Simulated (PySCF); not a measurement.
## Working out the ionisation energy of Po²⁺

Po²⁺ [Xe] 4f14 5d10 6s2 6p2 (3P) → Po³⁺ [Xe] 4f14 5d10 6s2 6p1 (2P). All numbers are calculated (PySCF 2.14, a scalar-relativistic core potential, in aug-cc-pVTZ-PP with ECP60MDF). Frozen: 5s2 5p6 5d10. Energies in hartree (1 hartree = 27.21139 eV):

```csv
part,Po²⁺ (lower),Po³⁺ (upper)
UHF,-235.816982,-234.876166
MP2 opposite-spin,-0.031477,-0.026029
MP2 same-spin,-0.006755,-0.002063
```

Problem. What does Hartree-Fock give?

Solution. (-234.876166) − (-235.816982) = 0.940816 hartree = 25.601 eV.

Problem. What do MP2 and SCS-MP2 (6/5 opposite-spin, 1/3 same-spin) give?

Solution. The opposite-spin parts differ by 0.148 eV and the same-spin parts by 0.128 eV. MP2: 25.601 + (0.148) + (0.128) = 25.877 eV. SCS-MP2: 25.601 + 1.2 × (0.148) + (0.128)/3 = 25.821 eV.

Reference: 27.3 ± 0.7 eV (semi-empirical (NIST evaluation); NIST Atomic Spectra Database, ionization energies), between the lowest levels; spin-orbit coupling is absent from the calculation.

What remains against the reference includes basis incompleteness, the frozen core and correlation beyond second order.
